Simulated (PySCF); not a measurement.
# Finite-field polarisability of Mg (magnesium, neutral)

[Ne] 3s2, closed-shell 1S. All numbers are calculated (PySCF 2.14, no relativity, point nucleus, in dyall-av3z (20s13p6d4f, 117 functions)). Frozen: [Ne]. Energy changes in a uniform field (μhartree):

```json
{"axis": "x", "F (au)": "0.0016", "HF": "-104.450", "MP2": "-98.450", "CCSD": "-95.798", "CCSD(T)": "-95.798"}
{"axis": "x", "F (au)": "0.0032", "HF": "-418.104", "MP2": "-394.086", "CCSD": "-383.459", "CCSD(T)": "-383.459"}
```

Problem. Derive α along x at CCSD(T) from the two fields.

Solution. With ΔE = −αF²/2 − γF⁴/24, α = −(16 ΔE(F) − ΔE(2F))/(6F²) = 74.83 bohr³.

Problem. And the mean polarisability at each level?

Solution. HF 81.58, MP2 76.90, CCSD 74.83, CCSD(T) 74.83 bohr³. Reference: 71.2 ± 0.4 bohr³ (recommended; Schwerdtfeger and Nagle, table of static dipole polarizabilities (2023 update)).

CCSD(T) lies more than 5 % above the reference; correlation of the frozen inner shells, absent here, would lower it.
